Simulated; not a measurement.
Program: an electronic-structure code.

Input file:

```yaml
crystal:
  periodic: [false, false, false]
  atoms:
    - { symbol: Si, position_ang: [-0.043096, -0.021626, -0.038238] }
    - { symbol: "N", position_ang: [0.133673, -0.018936, 1.742582] }
    - { symbol: H, position_ang: [-0.56235, 0.599645, 2.178645] }
    - { symbol: H, position_ang: [1.096119, 0.239049, 2.041389] }
    - { symbol: C, position_ang: [1.697159, -0.162365, -0.73013] }
    - { symbol: H, position_ang: [2.29065, -0.950702, -0.179694] }
    - { symbol: H, position_ang: [1.694161, -0.470263, -1.810249] }
    - { symbol: H, position_ang: [2.180932, 0.83827, -0.643728] }
    - { symbol: O, position_ang: [-0.765246, 1.412962, -0.614334] }
    - { symbol: H, position_ang: [-1.757321, 1.269057, -0.413792] }
    - { symbol: O, position_ang: [-1.152497, -1.30696, -0.24385] }
    - { symbol: H, position_ang: [-0.973594, -1.821765, 0.643215] }
basis:
  gaussian: { orbitals: STO-3G }
hamiltonian:
  xc: lda
md:
  timestep: 0.25
  n_steps: 25
  ensemble: nve
  temperature: 700.0
  initial_velocities: maxwell_boltzmann
  seed: 988908
  friction: 0.001
  temperature_schedule: [{ n_steps: 10, end_temperature: 100.0 }]
```

Launched with:

```bash
$ dft run input.yaml --threads 1 --pin off --max-ram 2048MiB --backend cpu --events-out ev --progress --plain --runs-dir out
```

**Question.** What does the program answer?

**Answer.** The program refused the input.

```
Error: invalid value for `md.friction`: only applies to ensemble: nvt_langevin or npt_langevin — drop it or switch ensemble
```

Time and hardware: the LDA/STO-3G dynamics run behind this (12 atoms in its input) lasted 0.02 s of wall time on one thread of Arm Neoverse V2. The host was shared with other jobs. The program was a development build.
